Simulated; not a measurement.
Someone proposes this structure and relaxes it. BaF2, start shape: bent 150.

```xyz
3

Ba     0.0000     0.0000    -0.4658
F      2.6076     0.0000     0.2329
F     -2.6076     0.0000     0.2329
```
Charge 0, spin multiplicity 1.

Problem. Describe the outcome of relaxing it with PBE/def2-TZVP with def2 ECPs, restricted.

Solution. After 8 energy evaluations the energy has fallen by 1.60 eV and the intended bonds are there, in a shape that is bent, 118°. The end point (C2v): minimum.

Final distances Ba1–F2 2.216 Å, Ba1–F3 2.216 Å; angles at Ba1 118°.

Bonds are judged by distance (1.2 times the sum of covalent radii, 1.32 for bridging hydrogen, 1.5 where pieces are held stiffly; atoms across a flat four-ring of two O, N, S or halogen bridges, and doubly bridged s-block atoms, are not joined).
